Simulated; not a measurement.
Reactions of `BOC(F)B[SiH3]`.

Calculated with an electronic-structure code (gas phase, PBE0-D4/def2-TZVP geometries, no zero-point term in ΔE). CCSD(T)/CBS is the MP2 limit (def2-TZVPP, def2-QZVPP) plus CCSD(T) − MP2 in def2-TZVPP, frozen cores. This one scheme is used for every species. Functionals use def2-TZVPP. For Se outer-core shells are correlated without core-valence functions, which leaves a few kJ/mol of doubt a bond. Scalar relativity is left out up to krypton. Each species was taken in one conformer, which may not be the lowest.

```
                                                   reaction  B2PLYP (eV)  CCSD/CBS(def2) (eV)  CCSD(T)/CBS(def2) (eV)
       `BOC(F)B[SiH3]` + `C[SeH]` → `C[Se]B[SiH3]` + `BOCF`        -1.34                -1.32                   -1.37
                `BOC(F)B[SiH3]` + H₂O → `OB[SiH3]` + `BOCF`        -1.70                -1.59                   -1.58
      `BOC(F)B[SiH3]` + `N=C=CN` → `N=C=CNB[SiH3]` + `BOCF`        -1.90                -1.82                   -1.85
`BOC(F)B[SiH3]` + `CN[SiH3]` → `CN([SiH3])B[SiH3]` + `BOCF`        -1.68                -1.67                   -1.71
```

Largest T1 diagnostic: 0.016, for `N=C=CNB[SiH3]`.

Wall times of runs on species here (3 to 11 atoms): CCSD(T)/def2-QZVPP single point, 1.4 s on 2 threads; PBE0-D4/def2-TZVP vibrational analysis (7 runs), 0.8 s to 3.3 min each on 2 to 4 threads. They ran on AMD EPYC 7R43 or Arm Neoverse V1 (where recorded). Some hosts were shared, so the times are rough. The program was a development build.
